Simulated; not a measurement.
Family: H-ended zinc-blende InP [110] rods of face-fused cages. Gas-phase values, no solvent. Each species was relaxed from one start; no search for lower structures was made at this level. In the def2 sets, heavy atoms carry core potentials.

Calculation: PBE-D3(BJ)/def2-SVP.

```csv
species,HOMO (eV),vertical electron affinity (Delta-SCF) (eV)
In7P7H20 rod of 2 cages,-5.62,–
In11P11H28 rod of 4 cages,-5.15,–
In15P15H36 rod of 6 cages,-4.85,?
In19P19H44 rod of 8 cages,-4.62,2.24
In23P23H52 rod of 10 cages,-4.43,?
```

Problem. Fill in the missing entries.

Solution. 
- In15P15H36 rod of 6 cages, vertical electron affinity (Delta-SCF) (eV): 1.90
- In23P23H52 rod of 10 cages, vertical electron affinity (Delta-SCF) (eV): 2.52
